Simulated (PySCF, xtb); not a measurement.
C4H6F2, SMILES C(=C\C)/C(F)F. One conformer was computed; it need not be the lowest.

Harmonic wavenumbers (cm⁻¹) from GFN2-xTB (xtb) at its own minimum, in rising order: 53, 161, 169, 189, 355, 414, 498, 641, 762, 908, 987, 994, 1006, 1039, 1122, 1139, 1242, 1264, 1277, 1294, 1398, 1468, 1475, 1732, 2848, 3009, 3023, 3049, 3071, 3089.

### Question
What does B3LYP-D3(BJ)/def2-SVP run with PySCF give at its own minimum? (An estimate is asked for; the answer gives what the named calculation found.)

### Answer
89, 176, 201, 207, 372, 440, 547, 688, 821, 916, 999, 1005, 1062, 1090, 1140, 1181, 1292, 1316, 1385, 1394, 1408, 1451, 1459, 1763, 3020, 3034, 3083, 3121, 3160, 3164. Paired by order, the mean absolute difference is 46 cm⁻¹ and the zero-point energies are 56.7 and 58.6 kcal/mol.
